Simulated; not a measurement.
Redistribution: C3H7I + CHBr2I → C3H6I2 + CH2Br2

Gas-phase species: C3H7I `CC(C)I`, singlet; CHBr2I `BrC(Br)I`, singlet; C3H6I2 (1,2-diiodopropane) `CC(I)CI`, singlet; CH2Br2 (dibromomethane) `BrCBr`, singlet. The partners trade H for I; both sit on C, so the bond types are kept.

Shapes, held fixed at every level: PBE0-D4/def2-TZVP. Flexible molecules stand in one conformer, not always the lowest. Programs: an electronic-structure code. The zero-point and thermal change to 298 K, harmonic and unscaled (PBE0-D4/def2-TZVP), is +2.1 kJ/mol.

```csv
level,kind,ΔH(298 K) (kJ/mol),less CCSD(T)/def2-TZVPP
HF/def2-SVP,Hartree–Fock,-40.5,-8.7
B3LYP-D4/def2-TZVPP,global hybrid,-29.9,+1.9
BHLYP-D4/def2-TZVPP,global hybrid,-32.0,-0.2
r2SCAN0-D4/def2-TZVPP,global hybrid,-33.0,-1.2
MP2/def2-TZVPP,perturbation theory,-28.2,+3.6
CCSD/def2-SVP,coupled cluster or CI,-30.0,+1.8
CCSD/def2-TZVPP,coupled cluster or CI,-32.8,-1.0
CCSD(T)/def2-TZVPP,coupled cluster or CI,-31.8,0.0
```

The highest level, CCSD(T)/def2-TZVPP, gives ΔH(298 K) = -31.8 kJ/mol; the levels span -40.5 to -28.2. The column of differences is taken from that level and isn't an error. No measured value is set beside it here. For atoms past krypton def2 sets carry core potentials with scalar relativity. Relativity is left out for Br. Outer-core shells of Br, I are correlated, in sets that cover them unevenly.

Time and hardware: 24 timed runs behind this (inputs of 5 to 11 atoms) needed 1.6 s to 2.6 min of wall time each (median 5 s), on 2 to 4 threads of various AMD EPYC and Arm Neoverse processors, plus one NVIDIA H100 GPU for 6 of the runs. The hosts and some GPUs were shared with other jobs. The program was a development build.
